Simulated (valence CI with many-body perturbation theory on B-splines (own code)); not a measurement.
Hyperfine factors and g values of Fr XLVIII

Calculated by valence CI with perturbative core correlation (CI+MBPT): four valence electrons over a frozen Dirac-Fock core [Kr], radial functions for each j: 7 s, 7 p, 8 d, 6 f, 4 g, 1 h, with the one-electron correlation potential Σ1, the two-electron term Σ2, the three-electron term Σ3, Breit, model QED; selected CI, second order for the rest, scaled by the run's own slope (own B-spline code, finite nucleus).

The last digits are not significant, and no measured levels were compared; by estimate large intervals hold to a few tenths of a per cent, small ones and those within an open d or f shell to about a per cent. Excitations out of the core, of the other parity, are not computed and may begin above about 167 eV (a cautious bound); beyond it only levels of the ground parity were kept, without lifetimes.

A/g_I is the dipole constant over the nuclear g factor μ/I (μ in nuclear magnetons, uniformly magnetised nucleus), B/Q the quadrupole constant per barn. Both hold the static response of the core; the bare values leave it out. Large factors of s and p1/2 electrons are usually good to 5 to 10 %; those of open d and f shells near neutrality can be off by tens of per cent, and small factors of p3/2, d and f electrons come from cancelling terms and can be off by a factor of two or in sign, in half-filled shells by more. B is blank for J = 1/2, where it vanishes, and for nearly pure S terms. Energies count from the lowest level. Levels with J = 0 are left out.

Levels are named by their leading jj configuration (3d3/2^4 stands for four electrons in 3d with j = 3/2), which in mixed levels can hold well under half, so a name can repeat and another be missing. Letters in brackets count levels of one name in rising energy.

```csv
Level,E (eV),g,A/g_I (MHz),A/g_I bare,B/Q (MHz/b),B/Q bare
(4d3/2^3 4d5/2) J=1,38.79,1.495,-5580,-3770,9350,8980
(4d3/2^3 4d5/2) J=4,45.07,1.059,31500,31400,1950,1570
(4d3/2^3 4d5/2) J=2,46.39,1.188,21000,21500,33300,32300
(4d3/2^3 4d5/2) J=3,47.91,1.106,28300,28400,26600,25700
(4d3/2^2 4d5/2^2) J=2 [a],81.96,1.314,5860,6860,17500,17000
(4d3/2^2 4d5/2^2) J=4 [a],83.72,1.141,24800,25100,-13600,-13400
(4d3/2^2 4d5/2^2) J=3 [a],84.33,1.189,19200,19700,4870,4680
(4d3/2^2 4d5/2^2) J=5,86.55,1.084,28300,28300,26500,25500
(4d3/2^2 4d5/2^2) J=6,88.36,1.069,30300,30200,33700,32500
(4d3/2^2 4d5/2^2) J=1,88.69,1.051,34300,34200,5420,5190
(4d3/2^2 4d5/2^2) J=3 [b],90.17,1.056,32800,32700,5990,5780
(4d3/2^2 4d5/2^2) J=4 [b],90.82,1.033,32500,32300,-6880,-6530
(4d3/2^2 4d5/2^2) J=2 [b],91.46,1.071,29800,29800,15500,15000
(4d3/2^2 4d5/2^2) J=2 [c],97.57,0.971,39900,39400,-5360,-5250
(4d3/2^2 4d5/2^2) J=4 [c],99.92,1.177,21700,22100,50300,48600
(4d3/2^2 4d5/2^2) J=2 [d],106.01,1.099,29300,29400,-19900,-19200
(4d3/2 4d5/2^3) J=4 [a],126.96,1.176,19800,20200,-30800,-29800
(4d3/2 4d5/2^3) J=3 [a],127.43,1.218,14300,14900,4060,4040
(4d3/2 4d5/2^3) J=1 [a],129.86,1.036,26700,26500,12600,12000
(4d3/2 4d5/2^3) J=5,130.87,1.137,24200,24500,-19600,-19000
(4d3/2 4d5/2^3) J=6,131.40,1.085,27800,27800,39500,38400
(4d3/2 4d5/2^3) J=2 [a],134.53,1.060,31800,31700,24700,23700
(4d3/2 4d5/2^3) J=3 [b],135.55,1.087,28000,28100,5960,5950
(4d3/2 4d5/2^3) J=1 [b],142.38,1.395,5070,6430,-21700,-20900
(4d3/2 4d5/2^3) J=3 [c],142.58,1.057,30600,30500,41700,40200
(4d3/2 4d5/2^3) J=4 [b],143.12,1.051,30900,30800,38800,37600
(4d3/2 4d5/2^3) J=2 [b],144.56,1.117,26200,26300,-54600,-52700
(4d5/2^4) J=4,175.13,1.169,19800,20200,-35100,-33800
(4d5/2^4) J=2,179.61,1.130,20600,20800,25900,25000
```

Run time: the calculation behind this needed 83 s of wall time on one thread of Intel Xeon at 2.3 GHz. The host was shared with other jobs, which can slow a run.
